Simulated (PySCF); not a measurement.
Mapped SMILES: `[CH3:1][C@@H:2]1[CH2:3][SiH2:4][C@H:5]1[F:6]`. Each H is labelled by its parent atom. Ha(C3), Ha(Si4) are cis to C1 on the ring; Hb(C3), Hb(Si4) are trans to C1 on the ring.

- shieldings: GIAO PBE0/pcSseg-1
- geometry from GFN2-xTB
- code: PySCF 2.14.0 with density-fitted response routines
- a single conformation, no relativistic terms, gas phase, rapidly exchanging positions averaged

Chemical shifts δ = σref − σ; TMS for 13C (σref 186.93), 1H (σref 31.72), 29Si (σref 349.16); 19F (σref 170.95) against CFCl3, all at this level.

| atoms | nucleus | count | δ (ppm) |
| --- | --- | --- | --- |
| C1 | 13C | 1 | 25.9 |
| C5 | 13C | 1 | ? |
| F6 | 19F | 1 | ? |
| H(C2) | 1H | 1 | 2.81 |
| H(C1) | 1H | 3 | 1.30 |
| Si4 | 29Si | 1 | -41.9 |
| H(C5) | 1H | 1 | ? |
| C2 | 13C | 1 | 43.1 |
| Hb(Si4) | 1H | 1 | 4.68 |
| Hb(C3) | 1H | 1 | 1.56 |
| C3 | 13C | 1 | ? |
| Ha(Si4) | 1H | 1 | 4.69 |
| Ha(C3) | 1H | 1 | 0.55 |

Problem. Estimate the values marked ?.

Solution. 
- C5: 98.0 ppm, sp3 CH bonded to F and Si; deshielded by the electronegative neighbour
- C3: 10.5 ppm, sp3 CH2 bonded to Si; an electropositive neighbour leaves it electron-rich and shielded
- H(C5): 4.79 ppm, hydrogen on an sp3 CH bonded to F and Si; its carbon carries F, which withdraws density
- F6: -220.2 ppm, fluorine on an sp3 carbon

Shifts are as computed. Against solution values, carbons near 30 ppm lie about +3 ppm off and those near 130 ppm about +5 ppm. Of 1211 compounds with measured shifts, 218 miss one by over three times the rms of a fit or turn the order of signals round; such compounds aren't used in these exercises. Unscaled 19F shifts against computed CFCl3 carry errors that often reach 10 to 50 ppm.

Cost: the PBE0/pcSseg-1 NMR shielding run behind this (15 atoms in its input) took 17 s of wall time on one thread of Arm Neoverse V1, with a peak memory of 0.72 GiB. The host was shared with other jobs.
